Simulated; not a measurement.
The numbers below are computed, except where a source is named.
Bh2+, 105 electrons, occupied as [Rn] 5f14 6d4 7s1.

Level of theory: scalar-relativistic Kohn-Sham, LDA (Slater exchange, Perdew-Wang correlation), spin-polarised, spherical densities, finite nucleus; open shells are filled with parallel spins first (spin-orbit coupling, left out, can overturn this in heavy ions); Fermi nuclear charge, rms radius 5.97 fm (estimated from 0.836 A^(1/3) + 0.57 fm) (a radial shooting solver on a logarithmic mesh with Libxc functionals).

Energy parts (eV):
total: -1128165.96
kinetic: 1438224.01
electron-nucleus: -2956164.93
Hartree: 406249.16
exchange-correlation: -16474.20

Orbitals (lengths in bohr, moments of r in powers of bohr; r(max) is where P^2 peaks; r(90%) holds 90 % of the orbital's charge):
orbital,occ.,eigenvalue (eV),r(90%),<r>,<r^2>,r(max)
1s up,1,-169761.2,0.0202,0.01070,0.0001651,0.005946
1s down,1,-169761.2,0.0202,0.01070,0.0001651,0.005946
2s up,1,-33811.98,0.0707,0.04486,0.002415,0.03750
2s down,1,-33811.87,0.0707,0.04486,0.002415,0.03750
2p up,3,-26224.46,0.0725,0.04412,0.002398,0.03390
2p down,3,-26224.36,0.0725,0.04412,0.002398,0.03390
3s up,1,-8952.104,0.172,0.1166,0.01561,0.1077
3s down,1,-8952.051,0.172,0.1166,0.01561,0.1077
3p up,3,-6912.567,0.187,0.1247,0.01809,0.1147
3p down,3,-6912.513,0.187,0.1247,0.01809,0.1147
3d up,5,-5547.275,0.177,0.1146,0.01533,0.09466
3d down,5,-5547.195,0.177,0.1146,0.01533,0.09467
4s up,1,-2496.506,0.356,0.2491,0.07005,0.2387
4s down,1,-2496.409,0.356,0.2491,0.07005,0.2387
4p up,3,-1834.959,0.397,0.2759,0.08642,0.2633
4p down,3,-1834.863,0.397,0.2759,0.08642,0.2633
4d up,5,-1315.135,0.419,0.2848,0.09316,0.2659
4d down,5,-1315.025,0.419,0.2848,0.09316,0.2659
4f up,7,-813.6125,0.415,0.2721,0.08551,0.2249
4f down,7,-813.5101,0.415,0.2720,0.08551,0.2249
5s up,1,-626.7967,0.698,0.4962,0.2754,0.4787
5s down,1,-626.5918,0.698,0.4962,0.2754,0.4787
5p up,3,-409.0946,0.807,0.5695,0.3640,0.5429
5p down,3,-408.8965,0.807,0.5694,0.3639,0.5429
5d up,5,-224.2923,0.939,0.6492,0.4780,0.6002
5d down,5,-224.0619,0.938,0.6488,0.4773,0.6002
5f up,7,-55.2465,1.28,0.8323,0.8183,0.6866
5f down,7,-54.6998,1.27,0.8262,0.8042,0.6859
6s up,1,-116.9825,1.49,1.053,1.238,0.9754
6s down,1,-115.9519,1.48,1.048,1.224,0.9732
6p up,3,-63.3475,1.91,1.328,1.979,1.190
6p down,3,-61.4647,1.88,1.315,1.939,1.182
6d up,4,-22.9369,2.93,1.962,4.407,1.626
6d down,0,-20.1368,2.98,1.968,4.475,1.602
7s up,1,-24.1010,3.61,2.540,7.180,2.292
7s down,0,-21.3299,3.74,2.608,7.604,2.310

The highest occupied level is 6d up at -22.937 eV. Summed over all electrons, <r^2> = 61.00 bohr^2, which gives a Langevin (diamagnetic) susceptibility term of -48.3 x 10^-6 cm^3/mol. For comparison, the ionisation energy in NIST's Atomic Spectra Database is 26.7 eV (semi-empirical). In exact Kohn-Sham theory the highest level is minus the ionisation energy, but local and semilocal functionals leave it too shallow, through self-interaction and a potential that decays too fast; potentials with the right tail come closer. Spin moment in Bohr magnetons: 5. The spin density at the nucleus is 1043 e/bohr^3 (1s 2, 2s -4, 3s 2, 4s 2, 5s 0, 6s -108, 7s 1149). The electron density at the nucleus is 2.554e+07 e/bohr^3 (large components only). The density falls to 0.001 e/bohr^3 at r = 4.00 bohr.

Timing: the calculation behind this took 0.36 s (wall time) on one thread (processor not recorded).
